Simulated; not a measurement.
Reactions of `BO[Si](B)(S)Cl`.

Program: an electronic-structure code. Geometries: PBE0-D4/def2-TZVP. ΔE: electronic, gas phase. CCSD(T)/CBS is the MP2 limit (def2-TZVPP, def2-QZVPP) plus CCSD(T) − MP2 in def2-TZVPP, frozen cores. This one scheme is used for every species, atoms too. For atomizations the MP2-based limit and the directly extrapolated one differ by several kJ/mol either way, and by 10 to 25 for some Ge, Se and Sn compounds, so smaller differences from it don't rank the levels. Open shells (•) are unrestricted, without spin–orbit coupling. Spin–orbit coupling would lower the free atoms: a little for B, Cl, O, S, Si. For Ga outer-core shells are correlated without core-valence functions, so the limit isn't a true one: a few kJ/mol of doubt a bond, and 10 to 20 or more in all where bonds break to atoms. Scalar relativity is left out up to krypton. Each species was taken in one conformer, which may not be the lowest. Close contacts that the SMILES don't draw, and that count in the energies: S···B 2.10 Å in `BO[Si](B)(S)Cl`.

Problem. Order these by ΔE at CCSD(T)/CBS, lowest first. (Best estimate.)
A. `BO[Si](B)(S)Cl` + `N#CO` → `BOC#N` + `BO[SiH](S)Cl`
B. `BO[Si](B)(S)Cl` + ethanol → `BOCC` + `BO[SiH](S)Cl`
C. `BO[Si](B)(S)Cl` + `C[SiH](F)P` → `BP[SiH](C)F` + `BO[SiH](S)Cl`
D. `BO[Si](B)(S)Cl` + `N[SiH](F)CF` → `B[C@@H](F)[Si@@H](N)F` + `BO[SiH](S)Cl`
E. `BO[Si](B)(S)Cl` → `BOB` + `S[Si]Cl`
F. `BO[Si](B)(S)Cl` + H₂S → `BS` + `BO[SiH](S)Cl`
G. `BO[Si](B)(S)Cl` → 2 B• + Cl• + 5 H• + O• + S• + Si•
H. `BO[Si](B)(S)Cl` + `[CH3][GaH][NH2]` → `B[NH][GaH][CH3]` + `BO[SiH](S)Cl`

Solution. B (-40.5 kcal/mol), H (-36.7 kcal/mol), A (-34.3 kcal/mol), F (-27.8 kcal/mol), C (-15.2 kcal/mol), D (-9.0 kcal/mol), E (+24.3 kcal/mol), G (+931.3 kcal/mol).

Largest T1 diagnostic: 0.016, for `BOC#N`.

Wall times of runs on species here (3 to 12 atoms): PBE0-D4/def2-TZVPP single point (16 runs), 0.25 to 7 s each; MP2/def2-QZVPP single point (11 runs), 6.5 to 31 s each; PBE0-D4/def2-TZVP relaxation (16 runs), 0.6 s to 2.5 min each; PBE0-D4/def2-TZVP vibrational analysis (15 runs), 2.9 s to 3.5 min each. They ran on 2 to 4 threads of various AMD EPYC, Arm Neoverse and Intel Xeon processors (where recorded). Some hosts were shared, so the times are rough. The program was a development build.
